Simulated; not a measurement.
Computed with an electronic-structure code on PBE0-D4/def2-TZVP structures; ΔE is electronic, products minus reactants. CBS: MP2 limit from def2 TZ/QZ plus the TZ coupled-cluster correction, frozen cores. Functionals use def2-TZVPP. B3LYP here is the variant with VWN-RPA as its local correlation; programs differ in this. Scalar relativity is left out up to krypton. Each species was taken in one conformer, which may not be the lowest.

`O[SiH2][BH][ZnH]` + `OCF` → `FC[O][ZnH]` + `B[SiH2]O`  (cleavage of the Zn–B bond)

Is it downhill or uphill in electronic energy at CCSD(T)/CBS, and by how much? (Best estimate.)

Computed: Downhill: ΔE = -70.7 kJ/mol.

What do these levels give: PBE0-D4, ωB97X-V, B2PLYP, r2SCAN, B3LYP, MP2/def2-TZVPP, SCS-MP2/def2-TZVPP, CCSD/def2-TZVPP, CCSD(T)/def2-TZVPP, HF/def2-QZVPP, MP2/CBS(def2), CCSD/CBS(def2)? (Best estimate.)

The calculation gave: PBE0-D4 -57.6, ωB97X-V -71.4, B2PLYP -73.9, r2SCAN -71.8, B3LYP -69.1, MP2/def2-TZVPP -74.3, SCS-MP2/def2-TZVPP -77.4, CCSD/def2-TZVPP -71.3, CCSD(T)/def2-TZVPP -70.5, HF/def2-QZVPP -86.4, MP2/CBS(def2) -74.5, CCSD/CBS(def2) -71.5 kJ/mol.

Largest T1 diagnostic among the species: 0.016.

In def2-TZVPP, CCSD(T) changes the Hartree–Fock value by +12.6 kJ/mol (the triples alone add +0.8 kJ/mol) and MP2 by +8.9 kJ/mol.

Wall-clock times of runs on species here (6 to 9 atoms): PBE0-D4/def2-TZVPP single point (4 runs), 0.9 to 2.4 s each on 2 to 4 threads; PBE0-D4/def2-TZVP vibrational analysis (2 runs), 24 to 49 s each on 2 threads. They ran on Arm Neoverse V1 or Arm Neoverse V2 (where recorded). Some hosts were shared, and the program was a development build.
